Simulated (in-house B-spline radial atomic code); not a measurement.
Ionising U LXXXII (U81+) with different functionals

Computed with a radial B-spline atomic code at the basis-set limit: four-component Dirac-Coulomb Hamiltonian, Fermi nucleus of rms radius 5.8571 fm, spin-restricted, spherical fractional occupations for the functionals. The ionisation energy is the difference of two self-consistent energies, [Ne] 3s1 → [He] 2s2 2p6, without Breit or QED terms; ε is the level of the shell that loses the electron (mean over j).

```json
{"method": "LDA PW92", "rung": "LDA", "ΔSCF (eV)": "?", "-ε(3s) (eV)": "?"}
{"method": "relativistic LDA", "rung": "LDA", "ΔSCF (eV)": "12156.5", "-ε(3s) (eV)": "12078.3"}
{"method": "BLYP", "rung": "GGA", "ΔSCF (eV)": "12196.3", "-ε(3s) (eV)": "12116.4"}
{"method": "PBEsol", "rung": "GGA", "ΔSCF (eV)": "?", "-ε(3s) (eV)": "?"}
```

(1) What does PBEsol give?

(2) What does LDA PW92 give?

(3) How do they compare with the NIST value?

Results:

(1) ΔSCF 12191.9 eV, and -ε(3s) = 12111.3 eV.

(2) ΔSCF 12189.0 eV, and -ε(3s) = 12111.0 eV.

(3) NIST lists 12160 eV ± 160 (tabulated theory, ground level to ground level). Errors run from -3.5 to +36.3 eV; all lie within about twice that uncertainty, so the table can't rank the methods.

Timing: 4 timed runs behind this needed 0.23 to 0.52 s of wall time each, on one thread (processor not recorded).
